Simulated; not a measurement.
Rf+, 103 electrons, occupied as [Rn] 5f14 6d1 7s2.

Calculated with a radial shooting solver on a logarithmic mesh with Libxc functionals: scalar-relativistic Kohn-Sham, LB94 model potential, spin-polarised, spherical densities, finite nucleus; open shells are filled with parallel spins first (spin-orbit coupling, left out, can overturn this in heavy ions); Fermi nuclear charge, rms radius 5.95 fm (estimated from 0.836 A^(1/3) + 0.57 fm).

Energy parts (Ry):
| part | energy |
|---|---|
| kinetic | 96452.1826 |
| electron-nucleus | -200254.2264 |
| Hartree | 28062.9377 |
(The LB94 potential has no energy functional, so no total or exchange-correlation energy is given.)

Orbitals (lengths in bohr, moments of r in powers of bohr; r(max) is where P^2 peaks; r(90%) holds 90 % of the orbital's charge):
1s up: occ. 1; eigenvalue (Ry) -11622.28; <r> 0.01122; r(90%) 0.0211; r(max) 0.006344
1s down: occ. 1; eigenvalue (Ry) -11622.28; <r> 0.01122; r(90%) 0.0211; r(max) 0.006344
2s up: occ. 1; eigenvalue (Ry) -2286.504; <r> 0.04704; r(90%) 0.0740; r(max) 0.03942
2s down: occ. 1; eigenvalue (Ry) -2286.503; <r> 0.04704; r(90%) 0.0740; r(max) 0.03942
2p up: occ. 3; eigenvalue (Ry) -1802.026; <r> 0.04569; r(90%) 0.0750; r(max) 0.03517
2p down: occ. 3; eigenvalue (Ry) -1802.025; <r> 0.04569; r(90%) 0.0750; r(max) 0.03517
3s up: occ. 1; eigenvalue (Ry) -600.4349; <r> 0.1220; r(90%) 0.180; r(max) 0.1128
3s down: occ. 1; eigenvalue (Ry) -600.4342; <r> 0.1220; r(90%) 0.180; r(max) 0.1128
3p up: occ. 3; eigenvalue (Ry) -469.6006; <r> 0.1293; r(90%) 0.194; r(max) 0.1190
3p down: occ. 3; eigenvalue (Ry) -469.5999; <r> 0.1293; r(90%) 0.194; r(max) 0.1190
3d up: occ. 5; eigenvalue (Ry) -377.0996; <r> 0.1185; r(90%) 0.183; r(max) 0.09796
3d down: occ. 5; eigenvalue (Ry) -377.0985; <r> 0.1185; r(90%) 0.183; r(max) 0.09796
4s up: occ. 1; eigenvalue (Ry) -164.5461; <r> 0.2615; r(90%) 0.373; r(max) 0.2503
4s down: occ. 1; eigenvalue (Ry) -164.5447; <r> 0.2615; r(90%) 0.374; r(max) 0.2503
4p up: occ. 3; eigenvalue (Ry) -122.1907; <r> 0.2875; r(90%) 0.414; r(max) 0.2741
4p down: occ. 3; eigenvalue (Ry) -122.1897; <r> 0.2875; r(90%) 0.414; r(max) 0.2741
4d up: occ. 5; eigenvalue (Ry) -86.97859; <r> 0.2966; r(90%) 0.436; r(max) 0.2766
4d down: occ. 5; eigenvalue (Ry) -86.97767; <r> 0.2966; r(90%) 0.436; r(max) 0.2766
4f up: occ. 7; eigenvalue (Ry) -52.27795; <r> 0.2844; r(90%) 0.434; r(max) 0.2349
4f down: occ. 7; eigenvalue (Ry) -52.27712; <r> 0.2844; r(90%) 0.434; r(max) 0.2349
5s up: occ. 1; eigenvalue (Ry) -39.72874; <r> 0.5234; r(90%) 0.738; r(max) 0.5032
5s down: occ. 1; eigenvalue (Ry) -39.72645; <r> 0.5233; r(90%) 0.738; r(max) 0.5032
5p up: occ. 3; eigenvalue (Ry) -25.85389; <r> 0.5990; r(90%) 0.850; r(max) 0.5686
5p down: occ. 3; eigenvalue (Ry) -25.85113; <r> 0.5990; r(90%) 0.850; r(max) 0.5686
5d up: occ. 5; eigenvalue (Ry) -13.56969; <r> 0.6879; r(90%) 0.997; r(max) 0.6317
5d down: occ. 5; eigenvalue (Ry) -13.56824; <r> 0.6881; r(90%) 0.997; r(max) 0.6317
5f up: occ. 7; eigenvalue (Ry) -2.40338; <r> 0.9345; r(90%) 1.47; r(max) 0.7419
5f down: occ. 7; eigenvalue (Ry) -2.40695; <r> 0.9349; r(90%) 1.47; r(max) 0.7422
6s up: occ. 1; eigenvalue (Ry) -6.83853; <r> 1.133; r(90%) 1.61; r(max) 1.041
6s down: occ. 1; eigenvalue (Ry) -6.84873; <r> 1.134; r(90%) 1.61; r(max) 1.041
6p up: occ. 3; eigenvalue (Ry) -3.54960; <r> 1.440; r(90%) 2.08; r(max) 1.276
6p down: occ. 3; eigenvalue (Ry) -3.55995; <r> 1.438; r(90%) 2.07; r(max) 1.276
6d up: occ. 1; eigenvalue (Ry) -1.08679; <r> 2.299; r(90%) 3.53; r(max) 1.824
6d down: occ. 0; eigenvalue (Ry) -1.07934; <r> 2.274; r(90%) 3.48; r(max) 1.811
7s up: occ. 1; eigenvalue (Ry) -1.26962; <r> 2.908; r(90%) 4.20; r(max) 2.556
7s down: occ. 1; eigenvalue (Ry) -1.24753; <r> 2.900; r(90%) 4.19; r(max) 2.539

The highest occupied level is 6d up at -14.787 eV. Spin moment in Bohr magnetons: 1.

The calculation behind this took 2.2 s of wall time on one thread (processor not recorded).
